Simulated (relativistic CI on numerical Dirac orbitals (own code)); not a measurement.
**Mt50+: q coefficients and field-shift factors**

Method of calculation: Dirac-Coulomb-Breit CI, orbitals from a KLI potential per configuration, derivatives by finite differences, unscaled Slater integrals, QED left out (own radial code, finite nucleus).

Configurations in the expansion (outside the closed core [Ar] 3d10 4s2): 4p⁶4d¹⁰4f¹³, 4p⁶4d⁹4f¹⁴, 4p⁶4d¹⁰4f¹²5s, 4p⁶4d¹⁰4f¹¹5s², 4p⁶4d¹⁰4f¹²5p, 4p⁵4d¹⁰4f¹⁴, 4p⁶4d⁹4f¹³5s, 4p⁶4d¹⁰4f¹²5d. Levels of other configurations are missing.

With x = (α/α₀)² − 1 an excitation energy changes as ω = ω₀ + qx; K = 2q/ω₀ is the relative enhancement. Terms are leading LS components, so labels can repeat. The field-shift factor is F = δν/δ⟨r²⟩ for the transition from the lowest level.

Lowest level 4p⁶4d¹⁰4f¹³ ²F°7/2.

```tsv
Level	ω₀ (cm⁻¹)	q (cm⁻¹)	K	F (GHz/fm²)
4p⁶4d¹⁰4f¹³ ²F°5/2	261705	239700	1.83	80.3
4p⁶4d¹⁰4f¹²5s ⁴H13/2	3142800	-4.472e+06	-2.85	26600
4p⁶4d¹⁰4f¹²5s ²H11/2	3160900	-4.46e+06	-2.82	26500
4p⁶4d¹⁰4f¹²5s ⁴F9/2	3163534	-4.471e+06	-2.83	26600
4p⁶4d¹⁰4f¹²5s ²F7/2	3175253	-4.463e+06	-2.81	26500
4p⁶4d¹⁰4f¹²5s ²D5/2	3232560	-4.465e+06	-2.76	26600
4p⁶4d¹⁰4f¹²5s ²D3/2	3236605	-4.46e+06	-2.76	26500
4p⁶4d¹⁰4f¹²5s ²S1/2	3341552	-4.454e+06	-2.67	26600
4p⁶4d¹⁰4f¹²5s ⁴H11/2	3404283	-4.228e+06	-2.48	26600
4p⁶4d¹⁰4f¹²5s ⁴H9/2	3405493	-4.227e+06	-2.48	26600
4p⁶4d¹⁰4f¹²5s ⁴F7/2	3423699	-4.229e+06	-2.47	26700
4p⁶4d¹⁰4f¹²5s ²G9/2	3428225	-4.225e+06	-2.46	26600
4p⁶4d¹⁰4f¹²5s ⁴F5/2	3435577	-4.224e+06	-2.46	26600
```

At this charge energies of transitions that change n are usually good to better than 1 %, and those within a shell (Δn = 0) to a few per cent.
